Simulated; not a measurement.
The gradient vanishes at this geometry of Si(OH)4.

```xyz
9

O      1.1629     1.4635     0.0000
Si     0.0000     0.2786     0.0000
O     -1.2368    -0.8832     0.0000
O     -1.1629     1.4635     0.0000
O      1.2369    -0.8831     0.0000
H      2.0531     1.0973     0.0000
H     -1.0154    -1.8170     0.0000
H     -2.0531     1.0972     0.0000
H      1.0155    -1.8169     0.0000
```
Charge 0, spin multiplicity 1.

Task: Is this stationary point a minimum or a saddle point for B3LYP (VWN5)/def2-TZVP, restricted? Give the evidence from the Hessian.

Result: First-order saddle, 227i cm⁻¹. Vibrational wavenumbers (cm⁻¹): 227i, 285, 435, 438, 445, 504, 514, 567, 586, 646, 727, 828 (the lowest ones). The lowest imaginary mode moves mainly H7, H9, H8, H6, O4. Stepping along it and relaxing lowers the energy by 54.4 kcal/mol: the bonds are kept (that point against this one: O–Si 1.64 against 1.66/1.70 Å; sorted bond angles differing by up to 62°), and the point group is then S4 (minimum).
